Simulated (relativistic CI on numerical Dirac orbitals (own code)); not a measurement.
Md VIII: q coefficients and field-shift factors

Calculated at this level of theory: Dirac-Coulomb-Breit CI, KLI orbitals optimised for each configuration, derivatives by finite differences, unscaled Slater integrals, QED left out (own radial code, finite nucleus).

Configurations in the expansion (outside the closed core [Xe] 4f14 5d10 6p6): 5f8 6s2, 5f10, 5f9 6s. Levels of other configurations are missing.

With x = (α/α₀)² − 1 an excitation energy changes as ω = ω₀ + qx; K = 2q/ω₀ is the relative enhancement. Terms are leading LS components, so labels can repeat. The field-shift factor is F = δν/δ⟨r²⟩ for the transition from the lowest level.

Lowest level 5f8 6s2 7F_6.

```tsv
Level	ω₀ (cm⁻¹)	q (cm⁻¹)	K	F (GHz/fm²)
5f8 6s2 7F_4	6872.8	-2260	-0.658	0.485
5f8 6s2 7F_5	9270.0	10990	2.37	4.73
5f8 6s2 7F_3	13637.1	11030	1.62	5.49
5f8 6s2 7F_2	13831.4	4932	0.713	3.75
5f8 6s2 7F_1	17351.8	13830	1.59	6.94
5f8 6s2 7F_0	17587.7	11950	1.36	6.45
5f8 6s2 3H_6	23951.7	-5202	-0.434	2.34
5f8 6s2 7F_4	26631.8	11930	0.896	7.8
5f8 6s2 5L_10	31480.1	3475	0.221	6.05
5f8 6s2 5D_4	31601.7	3063	0.194	6
5f8 6s2 5H_7	32957.2	1203	0.073	5.61
5f8 6s2 5H_5	34409.7	5634	0.327	7.17
5f8 6s2 3P_2	35250.3	7452	0.423	7.91
5f8 6s2 5L_8	36284.8	3935	0.217	6.93
5f8 6s2 5G_3	36553.7	6033	0.33	7.65
5f8 6s2 5L_9	37065.0	7325	0.395	8.03
5f8 6s2 5L_6	38139.8	9483	0.497	8.92
5f8 6s2 5G_2	39744.8	7749	0.39	8.68
5f8 6s2 5F_5	41506.3	1970	0.0949	7.15
5f8 6s2 3H_6	42435.6	7167	0.338	8.86
5f8 6s2 5L_7	43458.9	10890	0.501	10.1
5f8 6s2 3P_0	43492.8	7979	0.367	9.49
5f8 6s2 5D_3	44933.4	14880	0.662	11.5
```

At this charge configurations can still be misplaced by up to about 7 % of their energy. Terms inside the open d or f shell come out 10 to 20 % too wide with unscaled integrals. Levels and lines within the n = 5 or 6 shells can be off by up to 10 % or somewhat more, and those that change n by about 2 %, since core polarisation is missing.
